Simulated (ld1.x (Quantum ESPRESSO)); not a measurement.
tantalum (Ta): PAW pseudisation with PBE, fully relativistic reference atom.

tantalum (Ta), PAW, made with ld1.x (Quantum ESPRESSO) 7.5 (PBE, fully relativistic). Core [Xe], reference 4f14 5d3 6s2 6p0. Waves: 6s (bound): rcut 2.40, rcutus 2.90 bohr; 6s channel at 2.95 Ry: rcut 2.40, rcutus 2.90 bohr; 6p (bound, empty): rcut 3.00, rcutus 3.55 bohr; 6p channel at 3.55 Ry: rcut 3.00, rcutus 3.55 bohr; 5d (bound): rcut 2.30, rcutus 2.50 bohr; 5d channel at 2.5 Ry: rcut 2.30, rcutus 2.50 bohr; 4f (bound): rcut 0.45, rcutus 0.50 bohr; 4f channel at 1.85 Ry: rcut 0.45, rcutus 0.50 bohr. Local part: all-electron potential smoothed inside 2.60 bohr (lloc = -2). Core correction: a·sin(br)/r model core, default radius (ld1.x builds one for every PAW set, though the input has nlcc=.false.). Augmentation charge: PSQ, inside the norm-conserving radii.

Open shells are filled in proportion to 2j + 1 (rel_dist='average').

All-electron outer shells of the reference configuration (PBE, scalar-relativistic, ld1.x):

```
shell  level (eV)  outermost node (bohr)  outermost maximum (bohr)
   5s      -73.00                   0.54                      0.98
   5p      -39.40                   0.58                      1.13
   4f      -24.70                      –                      0.44
   6s       -5.44                   1.32                      2.78
   5d       -3.59                   0.65                      1.58
   6p       -1.39                   1.60                      3.89
```

**Question.** Does the generator finish with these settings?

**Answer.** Yes, a potential is produced and its reference levels are reproduced.

**Question.** Tests: 4f14 5d3 6s1 6p0; 4f14 5d3 6s0 6p0; 4f14 5d2 6s0 6p0; 4f13 5d4 6s1 6p0; 4f14 5d3 6s1 6p1; 4f14 5d3 6s0 6p2; 4f14 5d2 6s2 6p1. Which has the largest error in its energy relative to the reference configuration, and how large is it?

**Answer.** 4f13 5d4 6s1 6p0, with -857 meV (all-electron minus pseudo) on +33.38 eV.

The ghost test of this file was not conclusive.

The run behind this took 6 s on one thread (processor not recorded).
